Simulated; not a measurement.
Reaction (formal hydrolysis of a C–Si bond): `C=C([SiH3])S` + H₂O → `C=C(O)S` + SiH₄

Program: an electronic-structure code. Geometries: PBE0-D4/def2-TZVP. ΔE: electronic, gas phase. CCSD(T)/CBS adds triple-zeta CCSD(T) − MP2 to the extrapolated MP2 energy (def2 sets, frozen cores). This one scheme is used for every species. Functionals use def2-TZVPP. B3LYP here is the variant with VWN-RPA as its local correlation; programs differ in this. One conformer a species, not always the lowest.

CCSD(T)/CBS gives +64.4 kJ/mol.

Question: Another level gave +56.3 kJ/mol. Which?
A. B3LYP/def2-TZVPP
B. PBE-QIDH/def2-TZVPP
C. revPBE-D4/def2-TZVPP
D. MP2/def2-TZVPP

Answer: B. PBE-QIDH 56.3, revPBE-D4 50.7, B3LYP 43.5, MP2/def2-TZVPP 65.7 kJ/mol.

Largest T1 diagnostic among the species: 0.012.

At CCSD(T), def2-SVP lies −30.4 kJ/mol from the extrapolated value and def2-TZVPP −6.5 kJ/mol. From PBE to PBE0 (25 % exact exchange), in def2-TZVPP and without D4, ΔE moves by +4.3 kJ/mol. Leaving LDA and LC-ωPBE aside and taking each functional with its dispersion term where it has one, the values, not all of them listed here, spread over 9.9 kJ/mol, from CAM-B3LYP-D4 to PBE-QIDH. LDA lies −6.3 kJ/mol from PBE without D4.

CCSD(T)/CBS has its own doubt, a few kJ/mol and more with outer-core shells, so smaller differences from it don't rank the levels.

Wall-clock times of runs on species here (3 to 10 atoms): CCSD(T)/def2-SVP single point (4 runs), 0.15 to 4 s each; PBE0-D4/def2-TZVP vibrational analysis (4 runs), 0.8 s to 2.9 min each. They ran on 2 threads of Arm Neoverse V1 or Arm Neoverse V2 (where recorded). Some hosts were shared, and the program was a development build.
